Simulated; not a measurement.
Task: The mean radii <r> (bohr) of the occupied orbitals of an atom or ion are listed with their occupations. Method: Dirac Kohn-Sham, LDA (Slater exchange, VWN5 correlation), spin-unpolarised, spherical densities, point nucleus; computed with a radial shooting solver on a logarithmic mesh with Libxc functionals.

| orbital | occ. | <r> |
|---|---|---|
| 1s1/2 | 2 | 0.01343 |
| 2s1/2 | 2 | 0.05558 |
| 2p1/2 | 2 | 0.04495 |
| 2p3/2 | 4 | 0.05532 |
| 3s1/2 | 2 | 0.1448 |
| 3p1/2 | 2 | 0.1360 |
| 3p3/2 | 4 | 0.1546 |
| 3d3/2 | 4 | 0.1332 |
| 3d5/2 | 6 | 0.1387 |
| 4s1/2 | 2 | 0.3145 |
| 4p1/2 | 2 | 0.3127 |
| 4p3/2 | 4 | 0.3496 |
| 4d3/2 | 4 | 0.3458 |
| 4d5/2 | 6 | 0.3568 |
| 4f5/2 | 6 | 0.3449 |
| 4f7/2 | 8 | 0.3503 |
| 5s1/2 | 2 | 0.6530 |
| 5p1/2 | 2 | 0.6785 |
| 5p3/2 | 4 | 0.7583 |
| 5d3/2 | 4 | 0.8470 |
| 5d5/2 | 6 | 0.8752 |
| 6s1/2 | 2 | 1.439 |
| 6p1/2 | 2 | 1.609 |
| 6p3/2 | 4 | 1.854 |
| 5f5/2 | 4 | 1.390 |
| 7s1/2 | 1 | 3.685 |
| 6d3/2 | 1 | 2.849 |

Name the element and its charge. Open shells, if any, fill j = l - 1/2 first.

Result: Z = 93, neptunium, charge +1: Np+ in [Rn] 5f4 6d1 7s1. The 1s radius gives Z: for a bare nucleus <r> = (2 gamma + 1)/(2Z) with gamma = sqrt(1 - (Z/c)^2), 0.01327 bohr for Z = 93, and screening makes it slightly larger (0.01343 here). The occupations add up to 92, and the charge is Z minus that.

The calculation behind this took 0.29 s of wall time on one thread (processor not recorded).
